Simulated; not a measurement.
Calculated with an electronic-structure code (gas phase, PBE0-D4/def2-TZVP geometries, no zero-point term in ΔE). CBS: MP2 limit from def2 TZ/QZ plus the TZ coupled-cluster correction, frozen cores. This one scheme is used for every species. DFT in def2-TZVPP. HSE06 is defined as in plane-wave codes. For Ga outer-core shells are correlated without core-valence functions, which leaves a few kJ/mol of doubt a bond. Scalar relativity is left out up to krypton. Each species was taken in one conformer, which may not be the lowest.

Reaction (formal exchange of groups at a Zn–Si bond): `[SiH3][Zn][GaH2]` + `C[SiH3]` → `[SiH3][CH2][Zn][GaH2]` + SiH₄

CCSD(T)/CBS gives +22.0 kJ/mol.

(1) Another level gave +39.7 kJ/mol. Which?
A. HSE06-D4/def2-TZVPP
B. RPA@PBE/def2-TZVPP
C. revPBE/def2-TZVPP
D. ωB97M-V/def2-TZVPP

Largest T1 diagnostic among the species: 0.014.

Results:

(1) C. revPBE 39.7, ωB97M-V 26.7, HSE06-D4 34.6, RPA@PBE/def2-TZVPP 14.7 kJ/mol.

In def2-TZVPP, CCSD(T) changes the Hartree–Fock value by −11.8 kJ/mol (the triples alone add −2.2 kJ/mol) and MP2 changes it by −20.4 kJ/mol. Leaving LDA and LC-ωPBE aside and taking each functional with its dispersion term where it has one, the values, not all of them listed here, spread over 10.4 kJ/mol, from B2PLYP to PBE-D4. LDA lies −6.1 kJ/mol from PBE without D4.

CCSD(T)/CBS has its own doubt, a few kJ/mol and more with outer-core shells, so smaller differences from it don't rank the levels.

Wall times of runs on species here (5 to 11 atoms): PBE-D4/def2-TZVPP single point (4 runs), 0.6 to 3.2 s each on 2 to 4 threads, plus one NVIDIA H100 GPU for one of the runs; PBE0-D4/def2-TZVP vibrational analysis (4 runs), 9 s to 2.5 min each on 2 to 4 threads, plus one NVIDIA H100 GPU for one of the runs. They ran on various AMD EPYC and Arm Neoverse processors (where recorded). Some hosts and some GPUs were shared, so the times are rough. The program was a development build.
